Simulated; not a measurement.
Someone proposes this structure and relaxes it. Cyclopentasilane (intended: SMILES [SiH2]1[SiH2][SiH2][SiH2][SiH2]1), every atom displaced at random, sigma 0.10 A.

```xyz
15

Si     0.6833     1.1074     1.4074
Si     1.9232    -0.5465     0.1890
Si     0.3509    -1.5865    -1.1553
Si    -1.5396    -0.3889    -0.7856
Si    -1.4182     1.3893     0.2655
H      0.4937     0.6988     2.8537
H      1.5942     2.4805     1.5213
H      2.6122    -1.3767     1.2870
H      2.9188    -0.0845    -0.4349
H      0.3542    -3.0832    -0.5634
H      0.5278    -1.6135    -2.3681
H     -2.8893    -1.0971    -0.1895
H     -2.1885    -0.3043    -2.2493
H     -1.1686     2.6187    -0.8614
H     -2.2542     1.7864     1.0836
```
Charge 0, spin multiplicity 1.

Q: Describe the outcome of relaxing it with PBE0/def2-TZVP, restricted as run.

A: After 12 energy evaluations the energy has fallen by 4.29 eV and the intended bonds are there. The end point (C1): very flat minimum (lowest mode 7 cm⁻¹; its symmetry is not resolved).

Final geometry:
Bonds (Å): Si1–Si2 2.347, Si1–Si5 2.344, Si1–H6 1.491, Si1–H7 1.489, Si2–Si3 2.359, Si2–H8 1.489, Si2–H9 1.491, Si3–Si4 2.356, Si3–H10 1.489, Si3–H11 1.490, Si4–Si5 2.346, Si4–H12 1.491, Si4–H13 1.489, Si5–H14 1.491, Si5–H15 1.489; angles (°): Si2–Si1–Si5 102.3, Si2–Si1–H6 109.3, Si2–Si1–H7 113.4, Si5–Si1–H6 108.7, Si5–Si1–H7 114.2, H6–Si1–H7 108.6, Si1–Si2–Si3 105.1, Si1–Si2–H8 113.2, Si1–Si2–H9 108.8, Si3–Si2–H8 112.5, Si3–Si2–H9 108.8, H8–Si2–H9 108.4, Si2–Si3–Si4 105.9, Si2–Si3–H10 111.2, Si2–Si3–H11 110.2, Si4–Si3–H10 110.7, Si4–Si3–H11 110.7, H10–Si3–H11 108.2, Si3–Si4–Si5 104.6, Si3–Si4–H12 108.8, Si3–Si4–H13 112.7, Si5–Si4–H12 108.5, Si5–Si4–H13 113.6, H12–Si4–H13 108.4, Si1–Si5–Si4 101.9, Si1–Si5–H14 108.9, Si1–Si5–H15 114.2, Si4–Si5–H14 109.4, Si4–Si5–H15 113.6, H14–Si5–H15 108.7.

Bonds are judged by distance (1.2 times the sum of covalent radii, 1.32 for bridging hydrogen, 1.5 where pieces are held stiffly; atoms across a flat four-ring of two O, N, S or halogen bridges, and doubly bridged s-block atoms, are not joined).
